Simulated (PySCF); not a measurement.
# A survey of $^{29}$Si NMR shifts

Calculated, not measured (PySCF 2.14): shielding tensors at PBE0/pcSseg-1 (GIAO), geometry: GFN2-xTB. No relativistic terms, no solvent, fast rotation and ring inversion assumed for equivalent nuclei, a single conformation.

Shieldings were converted by a linear fit to measured shifts: $^{29}$Si: δ = 279.94 − 0.822σ (rms 8.9 ppm, 72 shifts, 25.8 ppm with the 6 outliers that the fit left out vs TMS, solution or neat liquid). A few per cent of atoms miss by over 2 rms, more outside the fitted compound classes.

Give the $^{29}$Si shifts of `C=C[C@@H](C)C1=C[SiH2]C[SiH2]1`, `CCO[Si@@H](C)/C=C/[SiH3]`, `CC/C(=C\[SiH3])[Si@@H](C)O`, `C#C[C@@]1(C)C[Si@H](CC)[SiH2]1`, `CC#CC[Si]([SiH3])([SiH3])CF`, `O=C[C@H]1[SiH2][SiH2][SiH2]C1=O`, `CC(=O)c1cn([SiH3])nn1`, `FC(F)/C=C/[SiH2]N[SiH3]`, `CC(C)/C([SiH3])=C/O[SiH3]`.

## Answers


```csv
compound,environment,δ (ppm)
[CH2:1]=[CH:2][C@@H:3]([CH3:4])[C:5]1=[CH:6][SiH2:7][CH2:8][SiH2:9]1,"Si7: silicon bonded to 2 C, 2 H, in a 5-membered ring",-31.9
[CH2:1]=[CH:2][C@@H:3]([CH3:4])[C:5]1=[CH:6][SiH2:7][CH2:8][SiH2:9]1,"Si9: silicon bonded to 2 C, 2 H, in a 5-membered ring",-39.1
[CH3:1][CH2:2][O:3][Si@@H:4]([CH3:5])/[CH:6]=[CH:7]/[SiH3:8],"Si4: silicon bonded to 2 C, O, H",-21.5
[CH3:1][CH2:2][O:3][Si@@H:4]([CH3:5])/[CH:6]=[CH:7]/[SiH3:8],"Si8: silicon bonded to C, 3 H",-66.1
[CH3:1][CH2:2]/[C:3](=[CH:4]\[SiH3:5])[Si@@H:6]([CH3:7])[OH:8],"Si6: silicon bonded to 2 C, O, H",-15.5
[CH3:1][CH2:2]/[C:3](=[CH:4]\[SiH3:5])[Si@@H:6]([CH3:7])[OH:8],"Si5: silicon bonded to C, 3 H",-82.9
[CH:1]#[C:2][C@@:3]1([CH3:4])[CH2:5][Si@H:6]([CH2:7][CH3:8])[SiH2:9]1,"Si6: silicon bonded to 2 C, Si, H, in a 4-membered ring",-29.5
[CH:1]#[C:2][C@@:3]1([CH3:4])[CH2:5][Si@H:6]([CH2:7][CH3:8])[SiH2:9]1,"Si9: silicon bonded to C, Si, 2 H, in a 4-membered ring",-31.9
[CH3:1][C:2]#[C:3][CH2:4][Si:5]([SiH3:6])([SiH3:7])[CH2:8][F:9],"Si5: silicon bonded to 2 C, 2 Si",-43.4
[CH3:1][C:2]#[C:3][CH2:4][Si:5]([SiH3:6])([SiH3:7])[CH2:8][F:9],"Si6/7: silicon bonded to Si, 3 H (×2)",-102.2
[O:1]=[CH:2][C@H:3]1[SiH2:4][SiH2:5][SiH2:6][C:7]1=[O:8],"Si4: silicon bonded to C, Si, 2 H, in a 5-membered ring",-54.8
[O:1]=[CH:2][C@H:3]1[SiH2:4][SiH2:5][SiH2:6][C:7]1=[O:8],"Si6: silicon bonded to C, Si, 2 H, in a 5-membered ring",-86.9
[O:1]=[CH:2][C@H:3]1[SiH2:4][SiH2:5][SiH2:6][C:7]1=[O:8],"Si5: silicon bonded to 2 Si, 2 H, in a 5-membered ring",-111.9
CC(=O)c1cn([SiH3])nn1,"silicon bonded to N, 3 H",-46.5
[F:1][CH:2]([F:3])/[CH:4]=[CH:5]/[SiH2:6][NH:7][SiH3:8],"Si6: silicon bonded to C, N, 2 H",-36.1
[F:1][CH:2]([F:3])/[CH:4]=[CH:5]/[SiH2:6][NH:7][SiH3:8],"Si8: silicon bonded to N, 3 H",-52.4
[CH3:1][CH:2]([CH3:3])/[C:4]([SiH3:5])=[CH:6]/[O:7][SiH3:8],"Si8: silicon bonded to O, 3 H",-38.6
[CH3:1][CH:2]([CH3:3])/[C:4]([SiH3:5])=[CH:6]/[O:7][SiH3:8],"Si5: silicon bonded to C, 3 H",-83.5
```

Run times: 9 timed runs behind this (PBE0/pcSseg-1 NMR shielding; inputs of 16 to 23 atoms) took 30 s to 2.4 min of wall time each (median 90 s), on one thread of various Arm Neoverse and Intel Xeon processors. The hosts were shared with other jobs, which can slow a run.
